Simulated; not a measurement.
Reactions of C$_{2}$H$_{6}$FMgN, SMILES `C[N](C)[Mg][F]`.

Computed with an electronic-structure code on PBE0-D4/def2-TZVP structures; ΔE is electronic, products minus reactants. CBS: MP2 limit from def2 TZ/QZ plus the TZ coupled-cluster correction, frozen cores. This one scheme is used for every species. DFT in def2-TZVPP. B3LYP here is the variant with VWN-RPA as its local correlation; programs differ in this. For Ga, Ge, Mg outer-core shells are correlated without core-valence functions, which leaves a few kJ/mol of doubt a bond. Scalar relativity is left out up to krypton. One conformer a species, not always the lowest.

| reaction | CCSD(T)/CBS(def2) (kJ/mol) |
| --- | --- |
| `C[N](C)[Mg][F]` + CH₃SH → `C[S][Mg][F]` + `CNC` | -68 |
| `C[N](C)[Mg][F]` + `C[CH](C)[GaH2]` → `C[CH](C)[Mg][F]` + `C[N](C)[GaH2]` | ? |
| `C[N](C)[Mg][F]` + `[SiH3][O][Ga]([Cl])[Cl]` → `[F][Mg][O][SiH3]` + `C[N](C)[Ga]([Cl])[Cl]` | -98 |
| `C[N](C)[Mg][F]` + `[NH2][Ge][OH]` → `[NH2][Mg][F]` + `C[N](C)[Ge][OH]` | -23 |

Problem. Fill in the missing values. (Best estimate.)

Solution. Computed: `C[N](C)[Mg][F]` + `C[CH](C)[GaH2]` → `C[CH](C)[Mg][F]` + `C[N](C)[GaH2]`: -3.5 kJ/mol.

Largest T1 diagnostic: 0.015, for `C[N](C)[GaH2]`.

Wall times of runs on species here (5 to 13 atoms): PBE0-D4/def2-TZVPP single point (13 runs), 0.35 to 4.5 s each; PBE0-D4/def2-TZVP vibrational analysis (13 runs), 7.5 s to 3 min each. They ran on 2 to 4 threads of various AMD EPYC, Arm Neoverse and Intel Xeon processors (where recorded). Some hosts were shared, so the times are rough. The program was a development build.
